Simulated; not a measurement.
Input (CCSD(T)/6-31G):

Input:
```yaml
crystal:
  periodic: [false, false, false]
  atoms:
    - {symbol: O, position_ang: [-1.01533338, 0.59968429, 0.23844512]}
    - {symbol: C, position_ang: [-0.30118457, -0.42178426, -0.11687404]}
    - {symbol: O, position_ang: [1.20100748, -0.11743499, -0.09687140]}
    - {symbol: H, position_ang: [-0.44830138, -0.79517974, -1.17341875]}
    - {symbol: H, position_ang: [-0.36211419, -1.33371291, 0.54797780]}
    - {symbol: H, position_ang: [1.13213022, 0.80160381, 0.19409539]}
basis:
  gaussian:
    orbitals: 6-31G
total_charge: -1
magnetization: {spin_polarized: false}
correlation: {method: ccsd_t, electrons: outside_noble_gas}
```

Output:

```
Functional definition: HF
integrals: 0.01 GiB planned
373 factors; integrals over basis functions are off by at most 2.9e-4 eV
mean field: 0.06 GiB planned
mean field evaluation 1: about -5146.2364 eV, gradient 2.9e1 eV
mean field evaluation 2: about -5146.2520 eV, gradient 2.9e1 eV
mean field evaluation 4: about -5148.3158 eV, gradient 2.9e0 eV
mean field evaluation 8: about -5148.3372 eV, gradient 2.7e-4 eV
mean field evaluation 16: about -5148.2970 eV, gradient 2.9e0 eV
mean field -5148.33721905 eV, -189.1979031317 hartree, gradient 7.4e-7 eV, S^2 0.000000; 0 other end points of the search recorded, 0 dependent functions left out
3 core orbitals not correlated
reference -5148.33721905 eV, -189.1979031317 hartree; 10, 10 occupied and 20, 20 virtual orbitals, 373 factors
second order -9.35074706 eV of doubles, -0.00000000 eV of singles
coupled cluster: 0.05 GiB planned
cycle   1  -9.31788810 eV  change    3.3e-2 eV  update   9.1e-2
cycle   2  -9.62385318 eV  change   -3.1e-1 eV  update   2.7e-2
cycle   3  -9.72635228 eV  change   -1.0e-1 eV  update   1.6e-2
cycle   4  -9.72556067 eV  change    7.9e-4 eV  update   3.5e-3
cycle   5  -9.72379973 eV  change    1.8e-3 eV  update   1.5e-3
cycle   6  -9.72355738 eV  change    2.4e-4 eV  update   4.1e-4
cycle   7  -9.72320333 eV  change    3.5e-4 eV  update   1.2e-4
cycle   8  -9.72316405 eV  change    3.9e-5 eV  update   4.1e-5
cycle   9  -9.72318830 eV  change   -2.4e-5 eV  update   1.3e-5
cycle  10  -9.72318771 eV  change    5.9e-7 eV  update   4.9e-6
perturbative correction -0.21353771 eV, -0.0078473662 hartree
Total energy: -5158.27394447 eV, -189.5630710557 hartree
```

It need not be the lowest isomer of its formula. Whether it binds its extra electron was not tested at this geometry.
